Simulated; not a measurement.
The numbers below are computed, except where a source is named.
All-electron atom: Es11+ in [Xe] 4f14 5d10 5f5 6s1 6p4 (not the ground configuration).

Code: a radial shooting solver on a logarithmic mesh with Libxc functionals. Model: scalar-relativistic Kohn-Sham, PBEsol, spin-polarised, spherical densities, finite nucleus; open shells are filled with parallel spins first (spin-orbit coupling, left out, can overturn this in heavy ions); Fermi nuclear charge, rms radius 5.85 fm (estimated from 0.836 A^(1/3) + 0.57 fm).

Energy parts (eV):
total: -918444.37
kinetic: 1116150.90
electron-nucleus: -2341249.07
Hartree: 320934.09
exchange-correlation: -14280.29

Orbitals (lengths in bohr, moments of r in powers of bohr; r(90%) holds 90 % of the orbital's charge):
1s up: occ. 1; eigenvalue (eV) -139140.9; r(90%) 0.0228
1s down: occ. 1; eigenvalue (eV) -139140.7; r(90%) 0.0228
2s up: occ. 1; eigenvalue (eV) -26937.91; r(90%) 0.0802
2s down: occ. 1; eigenvalue (eV) -26937.71; r(90%) 0.0802
2p up: occ. 3; eigenvalue (eV) -21797.93; r(90%) 0.0799
2p down: occ. 3; eigenvalue (eV) -21797.70; r(90%) 0.0799
3s up: occ. 1; eigenvalue (eV) -7105.848; r(90%) 0.195
3s down: occ. 1; eigenvalue (eV) -7104.715; r(90%) 0.195
3p up: occ. 3; eigenvalue (eV) -5702.700; r(90%) 0.207
3p down: occ. 3; eigenvalue (eV) -5701.503; r(90%) 0.207
3d up: occ. 5; eigenvalue (eV) -4618.079; r(90%) 0.195
3d down: occ. 5; eigenvalue (eV) -4617.093; r(90%) 0.195
4s up: occ. 1; eigenvalue (eV) -2029.149; r(90%) 0.406
4s down: occ. 1; eigenvalue (eV) -2028.262; r(90%) 0.406
4p up: occ. 3; eigenvalue (eV) -1571.759; r(90%) 0.446
4p down: occ. 3; eigenvalue (eV) -1570.932; r(90%) 0.446
4d up: occ. 5; eigenvalue (eV) -1158.744; r(90%) 0.471
4d down: occ. 5; eigenvalue (eV) -1157.824; r(90%) 0.471
4f up: occ. 7; eigenvalue (eV) -738.7959; r(90%) 0.475
4f down: occ. 7; eigenvalue (eV) -737.5554; r(90%) 0.475
5s up: occ. 1; eigenvalue (eV) -613.8028; r(90%) 0.809
5s down: occ. 1; eigenvalue (eV) -610.2926; r(90%) 0.807
5p up: occ. 3; eigenvalue (eV) -466.0544; r(90%) 0.918
5p down: occ. 3; eigenvalue (eV) -461.7720; r(90%) 0.915
5d up: occ. 5; eigenvalue (eV) -322.7123; r(90%) 1.06
5d down: occ. 5; eigenvalue (eV) -317.6161; r(90%) 1.06
5f up: occ. 5; eigenvalue (eV) -186.1909; r(90%) 1.35
5f down: occ. 0; eigenvalue (eV) -180.1072; r(90%) 1.35
6s up: occ. 1; eigenvalue (eV) -229.7912; r(90%) 1.59
6s down: occ. 0; eigenvalue (eV) -222.8418; r(90%) 1.60
6p up: occ. 3; eigenvalue (eV) -184.1710; r(90%) 1.83
6p down: occ. 1; eigenvalue (eV) -177.7836; r(90%) 1.85

The highest occupied level is 6p down at -177.78 eV. The configuration is held as typed, so some empty levels lie below it. The spin density at the nucleus is 3927 e/bohr^3 (1s 3, 2s 1, 3s -27, 4s 27, 5s -100, 6s 4023). Spin moment in Bohr magnetons: 8. The density falls to 0.001 e/bohr^3 at r = 2.58 bohr. Summed over all electrons, <r^2> = 27.46 bohr^2, which gives a Langevin (diamagnetic) susceptibility term of -21.8 x 10^-6 cm^3/mol. The electron density at the nucleus is 1.254e+07 e/bohr^3 (large components only).

The calculation behind this needed 0.34 s of wall time on one thread (processor not recorded).
